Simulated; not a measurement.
`[F][AlH][SbH2]` + `C=C(O)[SiH3]` → `C=C([SiH3])[O][AlH][F]` + `[SbH3]`  (cleavage of the Al–Sb bond)

Calculated with an electronic-structure code (gas phase, PBE0-D4/def2-TZVP geometries, no zero-point term in ΔE). CBS: MP2 limit from def2 TZ/QZ plus the TZ coupled-cluster correction, frozen cores. DFT in def2-TZVPP. Elements past krypton have def2 core potentials. For Sb outer-core shells are correlated without core-valence functions, which leaves a few kJ/mol of doubt a bond. One conformer a species, not always the lowest.

`[F][AlH][SbH2]`:

Cartesian coordinates in Å:
```
F 0.392 1.262 1.937
Al -0.239 0.964 0.439
Sb -0.494 -1.570 -0.238
H -0.680 2.229 -0.401
H -0.147 -1.123 -1.852
H 1.167 -1.763 0.115
```

`C=C(O)[SiH3]`:

Cartesian coordinates in Å:
```
C 1.151 0.831 0.767
C 0.484 0.223 -0.212
O 1.013 0.221 -1.474
Si -1.156 -0.625 0.111
H 2.100 1.323 0.584
H 0.752 0.845 1.772
H 0.437 -0.248 -2.081
H -2.212 -0.021 -0.748
H -1.510 -0.484 1.543
H -1.060 -2.064 -0.261
```

`C=C([SiH3])[O][AlH][F]`:

```xyz
12

C    -0.536   -1.071    1.644
C    -0.181   -0.371    0.567
Si   -1.407    0.048   -0.793
O     1.096    0.063    0.424
Al    2.146    0.921   -0.568
F     3.698    1.035   -0.049
H     0.179   -1.308    2.424
H    -1.555   -1.417    1.757
H    -0.922   -0.504   -2.087
H    -1.498    1.527   -0.944
H    -2.738   -0.516   -0.461
H     1.718    1.592   -1.914
```

`[SbH3]`:

Z-matrix (Å, degrees):
```
Sb
H 1 1.707
H 1 1.707 2 91.4
H 1 1.707 2 91.4 3 91.4
```

```json
{"species": "`[F][AlH][SbH2]`", "PBE-D4 energy (Eh)": "-584.21457"}
{"species": "`C=C(O)[SiH3]`", "PBE-D4 energy (Eh)": "-444.24026"}
{"species": "`C=C([SiH3])[O][AlH][F]`", "PBE-D4 energy (Eh)": "-786.46051"}
{"species": "`[SbH3]`", "PBE-D4 energy (Eh)": "-242.01746"}
```

Question: Work out ΔE.

Answer: ΔE = (-786.46051) + (-242.01746) − (-584.21457) − (-444.24026) = -0.02314 Eh = -0.63 eV. CCSD(T)/CBS gives -0.75 eV.

Largest T1 diagnostic among the species: 0.014.

From PBE to PBE0 (25 % exact exchange), in def2-TZVPP and without D4, ΔE moves by −0.03 eV. In def2-TZVPP, CCSD(T) changes the Hartree–Fock value by +0.10 eV (the triples alone add +0.02 eV) and MP2 changes it by +0.12 eV.

Wall times of runs on species here (4 to 12 atoms): PBE-D4/def2-TZVPP single point (4 runs), 0.4 to 3.4 s each on 2 to 4 threads; PBE0-D4/def2-TZVPP single point (4 runs), 0.35 to 4.4 s each on 2 to 4 threads; PBE0-D4/def2-TZVP relaxation (4 runs), 1.9 to 52 s each on 2 to 4 threads; CCSD(T)/def2-TZVPP single point (4 runs), 5.5 s to 5.6 min each on 2 to 4 threads; PBE0-D4/def2-TZVP vibrational analysis (3 runs), 3.5 s to 2.1 min each on 2 threads. They ran on various Arm Neoverse and Intel Xeon processors (where recorded). Some hosts were shared with other jobs. The program was a development build.
